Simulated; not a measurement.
Task: Species: Rf5+. Configuration: [Rn] 5f13. Calculated with a radial shooting solver on a logarithmic mesh with Libxc functionals: Dirac Kohn-Sham, PBE, spin-unpolarised, spherical densities, point nucleus; open shells fill j = l - 1/2 first. Some entries of the table are withheld. Estimate them.

orbital,occ.,eigenvalue (hartree),<r^2> (bohr^2)
1s1/2,2,-5800.673,0.0001798
2s1/2,2,-1139.722,0.002595
2p1/2,2,-1102.106,(1)
2p3/2,4,-837.1271,(2)
3s1/2,2,-300.0552,0.01696
3p1/2,2,-283.1956,0.01505
3p3/2,4,-220.1952,0.02106
3d3/2,4,(3),0.01555
3d5/2,6,(4),0.01710
4s1/2,2,-83.34298,0.07692
4p1/2,2,-75.53086,(5)
4p3/2,4,-58.12727,(6)
4d3/2,4,-46.31193,(7)
4d5/2,6,-43.31121,(8)
4f5/2,6,-27.74790,(9)
4f7/2,8,-26.89523,(10)
5s1/2,2,-21.39280,0.3082
5p1/2,2,-18.10981,0.3262
5p3/2,4,-13.44084,0.4340
5d3/2,4,-8.76166,0.5120
5d5/2,6,-8.07972,0.5541
6s1/2,2,-4.90863,(11)
6p1/2,2,-3.86368,1.675
6p3/2,4,-3.03223,2.340
5f5/2,6,-2.81019,0.9511
5f7/2,7,-2.69469,1.002

Result: 
(1) 2p1/2 <r^2> (bohr^2): 0.001733
(2) 2p3/2 <r^2> (bohr^2): 0.002888
(3) 3d3/2 eigenvalue (hartree): -195.3190
(4) 3d5/2 eigenvalue (hartree): -183.6564
(5) 4p1/2 <r^2> (bohr^2): 0.07566
(6) 4p3/2 <r^2> (bohr^2): 0.1007
(7) 4d3/2 <r^2> (bohr^2): 0.09711
(8) 4d5/2 <r^2> (bohr^2): 0.1045
(9) 4f5/2 <r^2> (bohr^2): 0.09257
(10) 4f7/2 <r^2> (bohr^2): 0.09593
(11) 6s1/2 <r^2> (bohr^2): 1.405

Run time: the calculation behind this took 0.23 s of wall time on one thread (processor not recorded).
